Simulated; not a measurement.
All-electron atom: Pu2+ in [Xe] 4f14 5d10 5f8 6p6 (not the ground configuration). Calculated with a radial shooting solver on a logarithmic mesh with Libxc functionals: scalar-relativistic Kohn-Sham, SCAN, spin-polarised, spherical densities, finite nucleus; open shells are filled with parallel spins first (spin-orbit coupling, left out, can overturn this in heavy ions); meta-GGA in the generalised Kohn-Sham scheme; Fermi nuclear charge, rms radius 5.8948 fm.

Local quantities along the radius. ELF = 1/(1 + alpha^2) is the electron localisation function; alpha = (tau - tau_W)/tau_unif compares the Pauli kinetic energy density with that of the uniform gas (summed over spins); r v_xc is r times the local exchange-correlation potential of spin up (hartree bohr, multiplicative part alone); -r V(r) is the screened charge that the Kohn-Sham potential of spin up presents (atomic units); s = |grad rho|/(2 (3 pi^2)^(1/3) rho^(4/3)) is the reduced gradient. tau is taken from the large components.

r (bohr)     ELF    alpha   r v_xc  -r V(r)       s
0.0005347  1.000  0.01647  -0.1359    93.71   1.306
0.0006175  1.000  0.01720  -0.1442    93.65   1.203
0.0007189  1.000  0.01811  -0.1547    93.58   1.107
0.0008303  1.000  0.01913  -0.1663    93.51   1.027
0.0009665  1.000  0.02043  -0.1804    93.42  0.9524
0.001116   1.000  0.02192  -0.1955    93.31  0.8910
0.001289   0.999  0.02371  -0.2123    93.20  0.8379
0.001501   0.999  0.02603  -0.2321    93.05  0.7901
0.001733   0.999  0.02876  -0.2528    92.90  0.7523
0.002018   0.999  0.03239  -0.2768    92.70  0.7196
0.00233    0.999  0.03678  -0.3016    92.50  0.6952
0.002713   0.998  0.04278  -0.3298    92.24  0.6760
0.003133   0.997  0.05028  -0.3585    91.97  0.6639
0.003618   0.996  0.06029  -0.3890    91.65  0.6576
0.004212   0.994  0.07483  -0.4228    91.27  0.6571
0.004865   0.991  0.09421  -0.4565    90.85  0.6625
0.005663   0.985   0.1238  -0.4940    90.36  0.6742
0.00654    0.973   0.1651  -0.5324    89.83  0.6904
0.007553   0.951   0.2269  -0.5765    89.23  0.7103
0.008793   0.904   0.3268  -0.6374    88.54  0.7322
0.01016    0.819   0.4707  -0.7182    87.82  0.7478
0.01182    0.676   0.6921  -0.6205    86.77  0.7470
0.01365    0.517   0.9667  -0.5260    85.67  0.7144
0.01577    0.392    1.244  -0.8185    84.84  0.6388
0.01836    0.337    1.404  -0.6681    83.36  0.5167
0.0212     0.361    1.332  -0.6680    81.94  0.3955
0.02468    0.459    1.085  -0.6194    80.23  0.3075
0.0285     0.588   0.8367   -1.115    78.99  0.2810
0.03318    0.698   0.6576   -1.018    76.86  0.3032
0.03832    0.744   0.5867   -1.082    74.83  0.3533
0.04426    0.725   0.6151   -1.160    72.65  0.4143
0.05152    0.624   0.7756  -0.8870    69.81  0.4668
0.0595     0.470    1.062  -0.9106    67.22  0.4672
0.06927    0.358    1.338   -1.101    64.43  0.3805
0.08       0.377    1.285   -1.065    61.36  0.2598
0.09239    0.507   0.9852   -1.069    58.13  0.2009
0.1076     0.657   0.7229   -1.545    55.02  0.2360
0.1242     0.705   0.6465   -1.591    51.56  0.3235
0.1446     0.624   0.7764   -1.274    47.48  0.4243
0.167      0.428    1.157   -1.667    44.26  0.4504
0.1944     0.309    1.496   -1.357    40.05  0.3172
0.2245     0.405    1.212   -1.250    36.16  0.1703
0.2593     0.608   0.8033   -1.877    33.00  0.1705
0.3019     0.715   0.6311   -1.913    29.20  0.2795
0.3486     0.685   0.6777   -1.873    25.83  0.4176
0.4058     0.506   0.9878   -1.374    22.16  0.5447
0.4687     0.321    1.456   -1.426    19.46  0.5268
0.5413     0.328    1.430   -1.473    16.92  0.3542
0.6302     0.532   0.9380   -1.349    14.21  0.2735
0.7278     0.666   0.7089   -1.765    12.39  0.3463
0.8472     0.623   0.7778   -1.491    10.08  0.4710
0.9785     0.480    1.041   -1.361    8.342  0.5571
1.13       0.372    1.298   -1.528    7.175  0.5710
1.315      0.359    1.336   -1.384    5.882  0.5411
1.519      0.417    1.182   -1.225    4.859  0.5600
1.769      0.464    1.075   -1.220    4.174  0.6708
2.043      0.442    1.123   -1.475    3.992  0.8692
2.378      0.328    1.430  -0.9441    3.184   1.209
2.746      0.176    2.163  -0.6934    2.796   1.715
3.172      0.062    3.885  -0.5953    2.634   2.507
3.692      0.014    8.426  -0.4618    2.474   3.861
4.264      0.003    19.52  -0.3361    2.340   5.980
4.964      0.000    50.60  -0.2213    2.222   9.820
5.733      0.000    130.6  -0.1361    2.136   16.48

On this mesh the ELF has minima near r = 0.018, 0.069, 0.19, 0.47, 1.3 bohr, which separate the shells, and maxima near 0.038 (0.74), 0.12 (0.71), 0.30 (0.72), 0.73 (0.67), 1.8 (0.46).

The run behind this took 0.42 s of wall time on one thread (processor not recorded).
